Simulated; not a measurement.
Values are calculated unless marked as measured or tabulated.
All-electron atom: Md II in [Hg] 5f13 6p4 7s1 7p2 (not the ground configuration). Code: a radial shooting solver on a logarithmic mesh with Libxc functionals. Model: scalar-relativistic Kohn-Sham, BP86, spin-unpolarised, spherical densities, point nucleus.

Normalised radial functions P(r) = r R(r), r in bohr:

r              5d       6s       7p
0.001533   0.0001   0.1175   0.0022
0.002112   0.0003   0.1340   0.0036
0.002931   0.0008   0.1476   0.0059
0.004037   0.0017   0.1530   0.0096
0.005559   0.0039   0.1440   0.0151
0.007717   0.0091   0.1116   0.0235
0.01063    0.0201   0.0499   0.0347
0.01464    0.0432  -0.0416   0.0479
0.02032    0.0904  -0.1484   0.0600
0.02798    0.1741  -0.2190   0.0623
0.03853    0.3047  -0.1882   0.0438
0.05349    0.4670  -0.0079  -0.0037
0.07366    0.5636   0.2326  -0.0625
0.1014     0.4353   0.2969  -0.0846
0.1408    -0.0436  -0.0113  -0.0181
0.1939    -0.6286  -0.3973   0.0927
0.2671    -0.7332  -0.2513   0.1010
0.3707     0.0280   0.4098  -0.0583
0.5105     1.0417   0.5460  -0.1721
0.7031     1.3651  -0.2504  -0.0307
0.9682     0.9107  -1.0205   0.2219
1.344      0.3413  -0.9776   0.2593
1.851      0.0728  -0.4821  -0.0146
2.549      0.0076  -0.1275  -0.3887
3.539      0.0003  -0.0154  -0.5818
4.873      0.0000  -0.0008  -0.4634
6.711      0.0000  0.0000  -0.2077
9.316      0.0000  0.0000  -0.0458
12.83      0.0000  0.0000  -0.0048

5d: eigenvalue -160.86 eV, 2 radial nodes at r = 0.138, 0.368 bohr, <r> = 0.730 bohr, 90 % of the charge inside 1.06 bohr. 6s: eigenvalue -81.161 eV, 5 radial nodes at r = 0.0128, 0.0541, 0.140, 0.305, 0.648 bohr, <r> = 1.21 bohr, 90 % of the charge inside 1.72 bohr. 7p: eigenvalue -8.196 eV, 5 radial nodes at r = 0.0524, 0.148, 0.336, 0.730, 1.83 bohr, <r> = 4.07 bohr, 90 % of the charge inside 5.82 bohr.

The calculation behind this needed 0.22 s on one thread (processor not recorded).
